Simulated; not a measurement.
Relaxation path of [Cl2HSi]+ (intended: bonds Cl1–Si2, Si2–Cl3, Si2–H4) (positions of Si2 and Cl3 exchanged). Calculation: PBE/def2-TZVP, restricted.

```xyz
4

Cl    -1.7045    -0.8164     0.0390
Si     1.7110    -0.8130    -0.0123
Cl     0.0015     0.0903    -0.0008
H     -0.0081     1.5391    -0.0260
```
Charge +1, spin multiplicity 1.

Energy above the end point at the optimiser's evaluations (trial steps that it rejected included):

```
evaluation | kcal/mol
        1 | ############################## 142.08
        7 | #################### 95.54
       12 | ## 10.75
       18 |  0.57
       24 |  0.35
       30 |  0.37
       35 |  0.32
       41 |  0.15
       47 |  0.06
       53 |  0.01
       58 |  0.00
       64 |  0.00
```

Distances along the way (Å):

```json
[
 {"evaluation": "1", "Cl1–Cl3": "1.93", "Cl1–Si2": "3.42", "Si2–H4": "2.91", "Cl1–H4": "2.90"},
 {"evaluation": "13", "Cl1–Cl3": "3.21", "Cl1–Si2": "5.02", "Si2–H4": "4.08", "Cl1–H4": "1.29"},
 {"evaluation": "26", "Cl1–Cl3": "3.37", "Cl1–Si2": "5.19", "Si2–H4": "5.76", "Cl1–H4": "1.29"},
 {"evaluation": "38", "Cl1–Cl3": "3.35", "Cl1–Si2": "5.08", "Si2–H4": "5.75", "Cl1–H4": "1.30"},
 {"evaluation": "51", "Cl1–Cl3": "3.39", "Cl1–Si2": "4.86", "Si2–H4": "5.75", "Cl1–H4": "1.30"},
 {"evaluation": "64", "Cl1–Cl3": "3.38", "Cl1–Si2": "4.88", "Si2–H4": "5.80", "Cl1–H4": "1.29"}
]
```

Outcome: it ends as a complex of ClH + ClSi (closest contact Cl1···Cl3 3.4 Å, total charge +1); minimum of the loosely bound pieces (C1). Which piece holds the charge is not read from the run. Distances between the pieces and their soft modes are only loosely converged. Another start of this set ends 36.1 kcal/mol lower at this level (the intended structure, bonds Cl1–Si2, Si2–Cl3, Si2–H4; C2v).
